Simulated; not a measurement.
All-electron atom: the strontium ion Sr+ in [Kr] 5s1.

Calculated with a radial shooting solver on a logarithmic mesh with Libxc functionals: scalar-relativistic Kohn-Sham, LDA (Slater exchange, VWN5 correlation), spin-unpolarised, spherical densities, point nucleus.

Energy parts (eV):
| part | energy |
|---|---|
| total | -86412.711 |
| kinetic | 88586.732 |
| electron-nucleus | -207978.009 |
| Hartree | 35728.462 |
| exchange-correlation | -2749.895 |

Orbitals (lengths in bohr, moments of r in powers of bohr):
orbital  occ.  eigenvalue (eV)     <r^2>   <1/r>       <r^4>
1s          2        -15919.41  0.002071   38.95  0.00001107
2s          2        -2161.651   0.03516   8.691    0.002132
2p          6        -1923.133   0.02769   8.492    0.001532
3s          2        -339.1972    0.2792   2.913      0.1224
3p          6        -262.2393    0.2911   2.761      0.1410
3d         10        -134.7241    0.3032   2.507      0.1879
4s          2         -47.3337     2.085  0.9955       6.743
4p          6         -29.2260     2.812  0.8529       13.00
4d          0          -6.9932     9.484  0.4790       179.8
4f          0          -1.1408     141.7  0.1081       35010
5s          1          -8.5810     16.67  0.3327       417.3
5p          0          -5.5532     25.90  0.2653        1009
6s          0          -2.7220     81.03  0.1550        9431

The highest occupied level is 5s at -8.581 eV. For comparison, the ionisation energy in NIST's Atomic Spectra Database is 11.030 eV (measured). In exact Kohn-Sham theory the highest level is minus the ionisation energy, but local and semilocal functionals leave it too shallow, through self-interaction and a potential that decays too fast; potentials with the right tail come closer. The density falls to 0.001 e/bohr^3 at r = 4.46 bohr.

Beside tabulated values, note that spin-unpolarised runs miss the spin-polarisation part of the exchange energy of open shells.

Time and hardware: the run behind this needed 0.17 s on one thread of Arm Neoverse N1. The host was shared with other jobs.
